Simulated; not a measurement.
The numbers below are computed, except where a source is named.
O VI, configuration [He] 2s1 (the NIST ground configuration). Level of theory: scalar-relativistic Kohn-Sham, LDA (Slater exchange, Perdew-Wang correlation), spin-polarised, spherical densities, finite nucleus; open shells are filled with parallel spins first; Fermi nuclear charge, rms radius 2.6991 fm (a radial shooting solver on a logarithmic mesh with Libxc functionals).

Normalised radial functions P(r) = r R(r), r in bohr:

```
   r/bohr * 1s down, o 2s down (the largest magnitude, 2.02, reaches the edge; | marks zero, & curves that meet)
  0.01022                             | o  *
  0.01134                             | o   *
  0.01249                             | o    *
  0.01374                             | o    *
  0.01525                             | o     *
  0.01679                             |  o    *
  0.01848                             |  o     *
  0.02034                             |  o      *
  0.02257                             |  o       *
  0.02484                             |   o       *
  0.02735                             |   o        *
  0.03035                             |   o         *
   0.0334                             |   o          *
  0.03677                             |    o          *
  0.04047                             |    o           *
  0.04491                             |    o            *
  0.04943                             |     o            *
  0.05441                             |     o             *
  0.06038                             |     o               *
  0.06646                             |      o               *
  0.07316                             |      o                *
  0.08053                             |      o                 *
  0.08936                             |      o                 *
  0.09836                             |      o                  *
   0.1083                             |      o                   *
   0.1201                             |      o                   *
   0.1322                             |      o                   *
   0.1456                             |     o                    *
   0.1602                             |     o                   *
   0.1778                             |    o                    *
   0.1957                             |   o                    *
   0.2154                             |  o                   *
    0.239                             | o                   *
   0.2631                             o                   *
   0.2896                            o|                 *
   0.3188                          o  |               *
   0.3538                        o    |             *
   0.3894                      o      |          *
   0.4286                     o       |        *
   0.4756                   o         |      *
   0.5236                 o           |     *
   0.5763                o            |   *
   0.6344               o             |  *
   0.7039              o              | *
   0.7748              o              |*
   0.8529              o              |*
   0.9464               o             *
    1.042                o            *
    1.147                  o          *
    1.262                   o         *
    1.401                     o       *
    1.542                       o     *
    1.697                        o    *
    1.883                          o  *
    2.073                           o *
    2.282                            o*
    2.511                            o*
    2.787                             &
    3.068                             &
```

1s down: eigenvalue -649.86 eV, 0 radial nodes, <r> = 0.199 bohr, 90 % of the charge inside 0.356 bohr. 2s down (empty): eigenvalue -120.02 eV, 1 radial node at r = 0.270 bohr, <r> = 0.905 bohr, 90 % of the charge inside 1.39 bohr.

The calculation behind this took 0.48 s on one thread (processor not recorded).
